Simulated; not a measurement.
The program was given this input:
Input:
```yaml
crystal:
  periodic: [false, false, false]
  atoms:
    - {symbol: Si, position_ang: [0.21403400, 0.21403400, 0.21403400]}
    - {symbol: H, position_ang: [-0.64210100, -0.64210100, 1.07016900]}
    - {symbol: H, position_ang: [-0.64210100, 1.07016900, -0.64210100]}
    - {symbol: H, position_ang: [1.07016900, -0.64210100, -0.64210100]}
basis:
  gaussian:
    orbitals: def2-TZVP
hamiltonian:
  xc: {name: wB97X}
total_charge: -1
accuracy: high
```

Task: What does this run give for the number of basis functions, total energy?

Result: 
- number of basis functions: 55
- total energy: -291.2560 Eh

A gas-phase anion may not be bound at this level; its values then depend on the basis.
